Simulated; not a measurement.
Starting geometry of a relaxation: C2H8AlN (intended: SMILES NC[CH2][AlH2]), all coordinates scaled by 1.20.

```xyz
12

N     -2.3804     0.8528     0.1306
C     -0.8398     0.2467     0.7083
C      0.3200    -0.0598    -0.6842
Al     2.4309    -0.8890     0.1056
H     -2.8734     0.0153    -0.6640
H     -2.1842     1.9156    -0.5080
H     -0.3110     1.1390     1.5475
H     -1.0457    -0.8867     1.3815
H     -0.1943    -0.9635    -1.5178
H      0.5433     1.0722    -1.3512
H      3.0594    -2.6059    -0.4674
H      3.4754     0.1633     1.3192
```
Charge 0, spin multiplicity 1.

**Question.** Describe the outcome of relaxing it with PBE0/def2-TZVP, restricted as run.

**Answer.** After 28 energy evaluations the energy has fallen by 748.6 kJ/mol and the intended bonds are there. Against the start: Newly counted as bonds: N1–H5 (1.26 → 1.01 Å), N1–H6 (1.26 → 1.01 Å), C2–C3 (1.84 → 1.53 Å), C2–H7 (1.33 → 1.10 Å), C2–H8 (1.33 → 1.10 Å), C3–Al4 (2.40 → 1.96 Å), C3–H9 (1.33 → 1.10 Å), C3–H10 (1.33 → 1.10 Å), and the two Al–H bonds. The end point (Cs): minimum.

Final geometry:
```xyz
12

N     -1.9864     0.8100     0.0967
C     -0.6741     0.3747     0.5539
C      0.2661    -0.2031    -0.5034
Al     2.0415    -0.7958     0.0886
H     -2.4775     0.0362    -0.3364
H     -1.8864     1.5194    -0.6204
H     -0.2003     1.2317     1.0441
H     -0.8348    -0.3604     1.3497
H     -0.2127    -1.0590    -1.0029
H      0.4200     0.5307    -1.3090
H      3.0589    -1.4027    -0.9730
H      2.4859    -0.6817     1.6122
```

Another start of this set ends 49.3 kJ/mol lower at this level (AlH4N + C2H4, closest contact C···Al 2.62 Å; Cs). Bonds are judged by distance (1.2 times the sum of covalent radii, 1.32 for bridging hydrogen, 1.5 where pieces are held stiffly; atoms across a flat four-ring of two O, N, S or halogen bridges, and doubly bridged s-block atoms, are not joined).
